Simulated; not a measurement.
Reactions of C2H8O2Si, SMILES `CO[SiH2]OC`.

Program: an electronic-structure code. Geometries: PBE0-D4/def2-TZVP. ΔE: electronic, gas phase. CCSD(T)/CBS is the MP2 limit (def2-TZVPP, def2-QZVPP) plus CCSD(T) − MP2 in def2-TZVPP, frozen cores. This one scheme is used for every species, atoms too. Functionals use def2-TZVPP. B3LYP here is the variant with VWN-RPA as its local correlation; programs differ in this. Open shells (•) are unrestricted, without spin–orbit coupling. Spin–orbit coupling would lower the free atoms: a little for C, O, Si. def2 core potentials past Kr. Bonds to Sn are less sure, by a few kJ/mol each and by 10 to 20 or more in all where they break to atoms, as the def2 sets lack core-valence functions. One conformer a species, not always the lowest.

```csv
reaction,CCSD(T)/CBS(def2) (kcal/mol)
`CO[SiH2]OC` → `COC[SiH2]O`,27.1
`CO[SiH2]OC` + SiH₄ → `CO[SiH2][SiH3]` + CH₃OH,?
`CO[SiH2]OC` + H• → `CO[SiH]OC`• + H₂,-7.9
`CO[SiH2]OC` + `F[C](F)F`• → `CO[SiH]OC`• + `FC(F)F`,-12.2
`CO[SiH2]OC` → `C[O]`• + `CO[SiH2]`•,125.2
`CO[SiH2]OC` → `CC[SiH](O)O`,-36.5
`CO[SiH2]OC` → 2 C• + 8 H• + 2 O• + Si•,1172.0
`CO[SiH2]OC` + `C=C[SiH](F)N[SiH2]F` → `CO[SiH2]N[SiH2]F` + `C=C[SiH](F)OC`,?
`CO[SiH2]OC` + `C[S][Sn][S]C` → `CO[SiH2]SC` + `C[O][Sn][S]C`,17.1
`CO[SiH2]OC` → `OCCO[SiH3]`,?
```

Q: Fill in the missing values. (An estimate is asked.)

A: Computed: `CO[SiH2]OC` + SiH₄ → `CO[SiH2][SiH3]` + CH₃OH: +28.6 kcal/mol; `CO[SiH2]OC` + `C=C[SiH](F)N[SiH2]F` → `CO[SiH2]N[SiH2]F` + `C=C[SiH](F)OC`: +1.3 kcal/mol; `CO[SiH2]OC` → `OCCO[SiH3]`: +29.7 kcal/mol.

Largest T1 diagnostic: 0.019, for `C[O]`•.

Wall-clock times of runs on species here (2 to 14 atoms): PBE0-D4/def2-TZVPP single point (19 runs), 0.05 to 12 s each on 2 to 4 threads, plus one NVIDIA H100 GPU for 5 of the runs; PBE0-D4/def2-TZVP vibrational analysis (13 runs), 0.15 s to 3.4 min each on 2 to 4 threads, plus one NVIDIA H100 GPU for 2 of the runs. They ran on various AMD EPYC, Arm Neoverse and Intel Xeon processors (where recorded). Some hosts and some GPUs were shared, and the program was a development build.
